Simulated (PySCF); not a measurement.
## Static response to an electric field

Compound: fac-Mo(ttcn)(CO)3, C₉H₁₂MoO₃S₃ (singlet state).
Structure used (PBE0-D3(BJ)/def2-SVP), in Å, numbered top down from 1:
```
atom  x, y, z in Å
Mo1   -0.9988   -1.0068   -0.9921
S2    -0.8737    1.4845   -0.8696
C3     0.8475    1.8158   -1.3917
C4     1.9002    0.9312   -0.7577
S5     1.4899   -0.8640   -0.8575
C6     1.8216   -1.3739    0.8669
C7     0.9261   -0.7484    1.9154
S8    -0.8669   -0.8619    1.4973
C9    -1.3922    0.8601    1.8170
C10   -0.7657    1.9082    0.9221
H11    0.8086    1.6664   -2.4814
H12    1.0767    2.8778   -1.2085
H13    2.0528    1.1913    0.3002
H14    2.8628    1.0780   -1.2695
H15    1.6885   -2.4659    0.8328
H16    2.8804   -1.1757    1.0984
H17    1.1762    0.3113    2.0717
H18    1.0712   -1.2615    2.8779
H19   -2.4825    0.8169    1.6731
H20   -1.2063    1.0980    2.8766
H21    0.2932    2.0648    1.1749
H22   -1.2795    2.8707    1.0643
C23   -1.0353   -1.0165   -2.9538
O24   -1.0529   -1.0209   -4.1112
C25   -2.9604   -1.0457   -0.9944
O26   -4.1180   -1.0617   -0.9942
C27   -0.9975   -2.9687   -1.0201
O28   -0.9957   -4.1264   -1.0321
```

Level: CAM-B3LYP/def2-SVPD (PySCF), static field, nuclei fixed, core orbitals frozen in the response. The polarisability tensor in these axes (au):

```
x   214.50   8.44   8.41
y     8.44 214.65   8.42
z     8.41   8.42 214.46
```

Problem. Diagonalise the tensor; give its mean and Δα, where Δα² is half the sum of the squared differences of the eigenvalues.

Solution. Principal values 206.08, 206.16 and 231.38 au; mean 214.54 au = 31.79 Å³ = 35.37 × 10⁻⁴⁰ C²·m²/J; Δα = 25.26 au (12 % of the mean).

Problem. What is the dipole moment, and where does it point?

Solution. (7.26, 7.33, 7.25) D, 12.61 D in size, pointing from the negative to the positive side. Measured along this direction, the outermost atoms are O28, O24 and O26 at the negative end and H17, H13 and H21 at the positive end.

Problem. In TDDFT the mean static polarisability is Σ f/ω² over all singlet excitations (ω in hartree). How much of it do the 10 lowest give? Their energies (eV) and oscillator strengths: 3.56, 0.0008; 3.56, 0.0008; 3.59, 0.0006; 3.78, 0.0302; 3.94, 0.0204; 3.94, 0.0204; 4.33, 0.0021; 4.42, 0.0055; 4.42, 0.0055; 4.68, 0.0151.

Solution. They add up to 4.66 au, 2.2 % of the 214.54 au; the largest single term is 1.56 au, from the state at 3.78 eV. Terms in order: 0.05, 0.05, 0.03, 1.56, 0.98, 0.98, 0.08, 0.21, 0.21, 0.51 au. Higher excitations give the rest. The strengths listed sum to 0.102.

Problem. How large is μ²/3kT at 298 K beside α?

Solution. In Gaussian units μ²/3kT = 1288.85 Å³ against 31.79 Å³, a ratio of 40.54; the Debye molar polarisation (4π/3)N_A(α + μ²/3kT) is 3331.4 cm³/mol, leaving out the vibrational part.

Problem. Find the Langevin capture rate constant for NO+ (29.998 u) meeting this molecule (361.900 u), k = 2.342 × 10⁻⁹ cm³/s × √(α in Å³ / reduced mass in u).

Solution. The reduced mass is 27.70 u, so k = 2.51 × 10⁻⁹ cm³/s. The formula leaves out the permanent dipole, which adds to the capture rate.

Problem. Molar refractivity from α?

Solution. Lorentz–Lorenz: R = (4π/3)N_A α = 2.5225 cm³/(mol·Å³) × 31.79 Å³ = 80.2 cm³/mol, in the limit of long wavelengths.

Problem. Rayleigh depolarisation ratio (linearly polarised light, static tensor)?

Solution. ρ = 3Δα²/(45ᾱ² + 4Δα²) = 1914.7/(2071189 + 2553.0) = 0.000923.

Geometry: PBE0-D3(BJ)/def2-SVP; no solvent, vibrations or thermal averaging. Atoms past krypton carry effective core potentials; spin–orbit coupling is left out.

Timing: the TDDFT CAM-B3LYP/def2-SVPD run behind this (28 atoms in its input) took 3.4 min of wall time on 2 threads of AMD EPYC 9R45, with a peak memory of 4.8 GiB. The host was shared with other jobs, which can slow a run.
